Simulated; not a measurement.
A set of 12 reactions (ligand exchange), with CCSD(T)/CBS values in kJ/mol:

```csv
reaction,ΔE
`C[SiH2]B(O)Cl` + CH₃OH → `COB(O)Cl` + `C[SiH3]`,-149.2
`[SiH3]O[SiH2]BS` + H–F → `F[SiH2]O[SiH3]` + `BS`,-160.2
`[F][Al]([SiH3])[SH]` + `C[SiH](O)O` → `C[SiH](O)O[SiH3]` + `[F][AlH][SH]`,-94.7
`CC1=C[CH]1[SnH3]` + CH₃SH → `C[S][SnH3]` + `CC1=CC1`,-79.2
`OC[SiH2]Cl` + `BN` → `BN[SiH2]CO` + HCl,59.5
`[SiH3][NH][GaH][SiH3]` + `OC(O)O` → `OC(O)O[SiH3]` + `[NH2][GaH][SiH3]`,-30.5
`C=C=C(O)[SiH2]O` + `C[SeH]` → `C[Se][SiH2]O` + `C=C=CO`,-55.4
`N[CH2][GeH2][NH2]` + `C=N` → `C=[N][GeH2][NH2]` + CH₃NH₂,-29.7
`C=C[CH2][Al]([F])[F]` + HBr → `[F][Al]([F])[Br]` + `C=CC`,-152.3
`O/C([SiH3])=C/[SiH3]` + `O[BH][AlH2]` → `[AlH2][BH]O[SiH3]` + `C=C(O)[SiH3]`,-73.3
`FC[SiH](F)Cl` + H–F → `F[SiH](F)Cl` + `CF`,-166.9
`BC=C=C=C` + `CNCF` → `BN(C)CF` + `C=C=C=C`,-109.2
```

Program: an electronic-structure code. Geometries: PBE0-D4/def2-TZVP. ΔE: electronic, gas phase. CCSD(T)/CBS is the MP2 limit (def2-TZVPP, def2-QZVPP) plus CCSD(T) − MP2 in def2-TZVPP, frozen cores. This one scheme is used for every species. DFT in def2-TZVPP. B3LYP here is the variant with VWN-RPA as its local correlation; programs differ in this. Elements past krypton have def2 core potentials. For Br, Ga, Ge, Se, Sn outer-core shells are correlated without core-valence functions, which leaves a few kJ/mol of doubt a bond. Scalar relativity is left out up to krypton. Each species was taken in one conformer, which may not be the lowest.

(1) Give the mean, mean absolute and largest difference (level minus CCSD(T)/CBS, kJ/mol) for: B3LYP-D4, ωB97M-V, B2PLYP, r2SCAN, B3LYP, SCS-MP2/def2-TZVPP, CCSD/def2-TZVPP, CCSD(T)/def2-TZVPP, HF/def2-QZVPP, MP2/def2-QZVPP, SCS-MP2/def2-QZVPP, HF/CBS(def2), MP2/CBS(def2), CCSD/CBS(def2). (An estimate is asked.)

The largest T1 diagnostic in the set is 0.015, for `BS` (customary mark 0.02).

CCSD(T)/CBS is a level of theory with its own doubt, and the functionals carry their triple-zeta basis error, so these figures describe this set and don't rank the functionals.

Answers

(1) The program gave:
| level | mean | mean absolute | largest |
| --- | --- | --- | --- |
| B3LYP-D4 | -0.1 | 2.4 | 4.6 |
| ωB97M-V | -0.2 | 3.1 | 7.6 |
| B2PLYP | -2.8 | 4.7 | -12.7 |
| r2SCAN | 1.1 | 4.6 | 8.6 |
| B3LYP | -2.2 | 5.5 | -14.1 |
| SCS-MP2/def2-TZVPP | -3.7 | 5.3 | -12.7 |
| CCSD/def2-TZVPP | -1.8 | 3.1 | -7.0 |
| CCSD(T)/def2-TZVPP | 0.2 | 2.5 | 4.6 |
| HF/def2-QZVPP | -15.8 | 18.6 | -43.3 |
| MP2/def2-QZVPP | -1.8 | 2.8 | -9.1 |
| SCS-MP2/def2-QZVPP | -4.2 | 5.2 | -13.3 |
| HF/CBS(def2) | -15.9 | 18.8 | -43.7 |
| MP2/CBS(def2) | -1.5 | 2.7 | -8.5 |
| CCSD/CBS(def2) | -2.1 | 2.2 | -5.7 |

Wall-clock times of runs on species here (2 to 13 atoms): PBE0-D4/def2-TZVPP single point (47 runs), 0.15 to 4.6 s each on 2 to 4 threads, plus one NVIDIA H100 GPU for 2 of the runs; B97M-V/def2-TZVPP single point (34 runs), 0.45 to 16 s each on 2 to 4 threads; wB97M-V/def2-TZVPP single point (47 runs), 0.55 to 19 s each on 2 to 4 threads, plus one NVIDIA H100 GPU for 2 of the runs; MP2/def2-QZVPP single point (35 runs), 3.4 to 32 s each on 2 to 4 threads, plus one NVIDIA H100 GPU for 2 of the runs; PBE0-D4/def2-TZVP relaxation (47 runs), 0.65 to 98 s each on 2 to 4 threads, plus one NVIDIA H100 GPU for 3 of the runs; PBE0-D4/def2-TZVP vibrational analysis (34 runs), 1.2 s to 3.4 min each on 2 to 4 threads. They ran on various AMD EPYC, Arm Neoverse and Intel Xeon processors (where recorded). Some hosts and some GPUs were shared with other jobs. The program was a development build.
